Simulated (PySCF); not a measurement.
Someone meant to run PySCF with MP2/3-21G on C$_{2}$H$_{4}$O, charge +1, doublet, at a GFN2-xTB geometry (a state made from the parent by changing its charge; the spin is typed, not shown lowest).

Input for PySCF:
```python
from pyscf import gto, scf, mp

mol = gto.M(
    atom='''
C    -1.15332845    0.22873427   -0.18527312
C     0.27729634    0.19081530    0.15774678
O     1.16644125   -0.55433048    0.03938238
H    -1.37120334    1.06562582   -0.85770610
H    -1.76983092    0.37599697    0.70787272
H    -1.41263762   -0.72324370   -0.67049510
H     0.47833444    1.19896736    0.67042739
''',
    basis='3-21g',
    charge=2,
    spin=1,
    verbose=4,
)

mf = scf.UHF(mol)
mf.kernel()

pt = mp.MP2(mf)
pt.kernel()
print('E(MP2) = %.10f' % pt.e_tot)
mf.analyze()
```

What the program printed (banner, timings and long lists left out):

```
Traceback (most recent call last):
  File "input.py", line 3, in <module>
  File "site-packages/pyscf/gto/mole.py", line 119, in M
  File "site-packages/pyscf/gto/mole.py", line 2604, in build
  File "site-packages/pyscf/gto/mole.py", line 2392, in nelec
RuntimeError: Electron number 22 and spin 1 are not consistent
Note mol.spin = 2S = Nalpha - Nbeta, not 2S+1
```

What went wrong, and how is it mended?

The charge was typed as 2. The program stops before any SCF cycle: `RuntimeError: Electron number 22 and spin 1 are not consistent`. Mend: charge=1.
```diff
     basis='3-21g',
-    charge=2,
+    charge=1,
     spin=1,
```
The mended run converges to -151.99176 Eh.
